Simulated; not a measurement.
The numbers below are computed, except where a source is named.
Task: The mean radii <r> (bohr) of the occupied orbitals of an atom or ion are listed with their occupations. Level of theory: scalar-relativistic Kohn-Sham, MS2 meta-GGA, spin-polarised, spherical densities, finite nucleus; meta-GGA in the generalised Kohn-Sham scheme; Fermi nuclear charge, rms radius of each element as measured or else 0.836 A^(1/3) + 0.57 fm (a radial shooting solver on a logarithmic mesh with Libxc functionals).

orbital  occ.      <r>
1s up       1  0.01504
1s down     1  0.01504
2s up       1  0.06322
2s down     1  0.06322
2p up       3  0.05800
2p down     3  0.05800
3s up       1   0.1630
3s down     1   0.1630
3p up       3   0.1659
3p down     3   0.1659
3d up       5   0.1506
3d down     5   0.1506
4s up       1   0.3564
4s down     1   0.3564
4p up       3   0.3813
4p down     3   0.3813
4d up       5   0.3985
4d down     5   0.3985
4f up       7   0.4072
4f down     7   0.4072
5s up       1   0.7701
5s down     1   0.7706
5p up       3   0.8706
5p down     3   0.8704
5d up       5    1.074
5d down     5    1.069
6s up       1    1.831
6s down     1    1.808
6p up       3    2.231
6p down     1    2.252

Name the element and its charge. Open shells, if any, are filled with parallel spins first.

Result: Z = 86, radon, charge +2: Rn2+ in [Hg] 6p4. The 1s radius gives Z: for a bare nucleus <r> = (2 gamma + 1)/(2Z) with gamma = sqrt(1 - (Z/c)^2), 0.01487 bohr for Z = 86, and screening makes it slightly larger (0.01504 here). The occupations add up to 84, and the charge is Z minus that.

Cost: the calculation behind this took 0.27 s (wall time) on one thread of Intel Xeon Platinum 8559C. The host was shared, so the time is rough.
